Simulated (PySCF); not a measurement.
An unknown is described by computed data only.

Elements present: C, H, N and Si. Monoisotopic mass: 145.0743 u.

* Rotational structure: rotational constants A, B, C: 4.378, 0.392, 0.375 GHz [GFN2-xTB]
* Dipole: 1.81 D [PBE0/pcSseg-1]
* 1H NMR: chemical shifts (computed TMS as zero) by class: 6.36 (1 H), 5.69 (1 H), 5.16 (2 H), 4.94 (2 H), 2.24 (2 H), 1.10 (3 H), 0.25 (3 H), -0.63 (1 H) ppm [GIAO PBE0/pcSseg-1]
* 13C NMR: chemical shifts (computed TMS as zero) by class: 162.9 (1 C), 129.5 (1 C), 37.4 (1 C), 16.6 (1 C), -4.1 (1 C) ppm [GIAO PBE0/pcSseg-1]
* NMR, other nuclei: isotropic shieldings of nuclei other than C and H, by class: 263 (1 N), 384 (1 Si), 392 (1 Si) ppm [GIAO PBE0/pcSseg-1]

The electronic properties come from PySCF, for the isolated species, density fitting. Levels stand in brackets. The structure is a single GFN2-xTB conformer in the gas phase; no vibrational or solvent corrections. NMR values are class means; diastereotopic atoms form classes of their own.

Question: Which formula fits the mass and the elements?

Answer: C5H15NSi2 (calculated 145.0743). No other formula that holds each of these elements comes within 0.0003 u with a fitting electron parity and a possible valence count.

Question: Give a SMILES that accounts for the data.

Answer: Numbering: `[CH3:1][CH2:2]/[CH:3]=[CH:4]/[SiH2:5][NH:6][SiH2:7][CH3:8]`. Its formula, C5H15NSi2, gives 1 degree of unsaturation: 0 rings and 1 π bond in the structure found. 5 carbons fall into 5 classes; from least to most shielded: alkene CH carbon [C3] (162.9 ppm), alkene CH carbon [C4] (129.5 ppm), allylic carbon [C2] (37.4 ppm), methyl carbon [C1] (16.6 ppm), Si-methyl carbon [C8] (-4.1 ppm). Hydrogen classes from least to most shielded: 1 H on an alkene CH carbon, C3 (6.36 ppm), 1 H on an alkene CH carbon, C4 (5.69 ppm), 2 H on an SiH2 silicon, Si5 (5.16 ppm), 2 H on an SiH2 silicon, Si7 (4.94 ppm), 2 H on an allylic carbon, C2 (2.24 ppm), 3 H on a methyl carbon, C1 (1.10 ppm), 3 H on an Si-methyl carbon, C8 (0.25 ppm), 1 H on a nitrogen bridging silicon atoms, N6 (-0.63 ppm). The other shieldings belong to: 263 ppm, nitrogen bridging silicon atoms [N6]; 384 ppm, SiH2 silicon [Si7]; 392 ppm, SiH2 silicon [Si5]. The optimised geometry has point group C1 and is an asymmetric top. Structure: `CC/C=C/[SiH2]N[SiH2]C`. Computed isomers that give other values at the same levels: `C/C=C\C[SiH2][SiH2]NC` (13C chemical shifts (computed TMS as zero) by class: 134.9 (1 C), 129.8 (1 C), 35.1 (1 C), 15.6 (1 C), 12.1 (1 C) ppm); `C/C=C/C[SiH2][SiH2]NC` (13C chemical shifts (computed TMS as zero) by class: 137.4 (1 C), 131.7 (1 C), 35.7 (1 C), 21.8 (1 C), 17.3 (1 C) ppm); `CN(C)[Si@H]1CCC[SiH2]1` (13C chemical shifts (computed TMS as zero) by class: 43.2 (2 C), 26.4 (1 C), 20.5 (1 C), 13.5 (1 C) ppm). The assignments are read from this structure; whether some other isomer fits the data as well wasn't checked.

Shape of the structure used: `[CH3:1][CH2:2]/[CH:3]=[CH:4]/[SiH2:5][NH:6][SiH2:7][CH3:8]`: C1–C2–C3–C4 -122°, C3–C4–Si5–N6 -165°, C4–Si5–N6–Si7 179°, Si5–N6–Si7–C8 -179°.

Run times: 4 timed runs behind this (PBE0/pcSseg-1 NMR shielding; inputs of 23 atoms) took 70 s to 1.7 min of wall time each, on one thread of Arm Neoverse N1 (where recorded). Some hosts were shared with other jobs, which can slow a run.
